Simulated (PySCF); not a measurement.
# Polonium: a sound run and one with changed settings

Sound run: Po [Xe] 4f14 5d10 6s2 6p4, Po⁺ [Xe] 4f14 5d10 6s2 6p3. All numbers are calculated (PySCF 2.14, a scalar-relativistic core potential, in def2-TZVP with the def2 core potential (60 electrons)). The sound run starts from symmetry-adapted Hartree-Fock orbitals and uses a fine grid where one is needed.

Changed run: 14 angular points. This setting is unsound on purpose.

| species | method | sound run (hartree) | changed run (hartree) | converged |
| --- | --- | --- | --- | --- |
| Po | UHF | -236.72576 | -236.72576 | yes |
| Po | BP86 | -237.94795 | -237.94820 | yes |
| Po | M06-2X | -237.67759 | -237.67681 | yes |
| Po⁺ | UHF | -236.45900 | -236.45900 | yes |
| Po⁺ | BP86 | -237.63588 | -237.63588 | yes |
| Po⁺ | M06-2X | -237.38180 | -237.38180 | yes |

Ionisation energy of Po:

```
method  sound run (eV)  changed run (eV)
   UHF           7.259             7.259
  BP86           8.492             8.499
M06-2X           8.049             8.028
```

A coarse angular grid integrates products of high-l functions wrongly, so density functionals can shift, and the SCF can exploit the error; Hartree-Fock and MP2 need no grid.

For comparison, NIST gives 8.418 eV between the lowest levels.

Timing: 16 of the runs behind this (PySCF) took 0.02 to 1.3 s of wall time each (median 0.14 s), on one thread of Intel Xeon 6975P-C. The hosts were shared with other jobs, which can slow a run. Work shared with other runs, such as the integrals, isn't counted.
